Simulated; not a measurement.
CH$_{4}$BFO$_{2}$ (`OB(O)CF`), relaxed with RKS PBE-D4/def2-SVP in the Gaussian-basis code of the program from a rough embedded geometry. The force threshold is 0.03 eV/Å; the program also tests the step.

The species carries charge 0 and has multiplicity 1.

Start:

```xyz
9

O    -0.871    0.373   -1.422
B     0.087    0.275   -0.374
O     1.317    1.029   -0.488
C    -0.181   -0.544    0.889
F    -0.292   -1.940    0.526
H    -0.646   -0.410   -2.078
H     1.083    1.966   -0.078
H     0.659   -0.479    1.599
H    -1.156   -0.270    1.425
```

```tsv
step	energy (eV)	largest force (eV/Å)	largest move (Å)
1	-8574.7499	2.712	0.000
2	-8575.1206	1.909	0.164
3	-8575.3635	1.201	0.195
4	-8575.5713	2.030	0.195
5	-8575.7799	1.030	0.200
6	-8575.8994	0.634	0.200
7	-8576.0361	0.536	0.200
8	-8576.0936	0.365	0.127
9 (rejected)	-8575.9360	2.642	0.189
10	-8576.1332	0.263	0.095
11	-8576.1537	0.094	0.100
12 (rejected)	-8576.1527	0.579	0.108
13	-8576.1584	0.077	0.052
14	-8576.1609	0.125	0.075
15	-8576.1613	0.133	0.081
16	-8576.1628	0.062	0.031
17	-8576.1630	0.050	0.020
18	-8576.1635	0.011	0.016
```

End:

```xyz
9

O    -0.435   -0.218   -1.493
B     0.056    0.202   -0.287
O     0.758    1.366   -0.073
C    -0.189   -0.701    0.998
F    -0.877   -1.875    0.720
H    -0.250    0.380   -2.238
H     0.897    1.911   -0.867
H     0.791   -0.950    1.475
H    -0.752   -0.115    1.764
```

Hardware: 2 threads of an Arm Neoverse V1 on a shared host. Wall time 30 s, peak host memory 0.14 GiB.
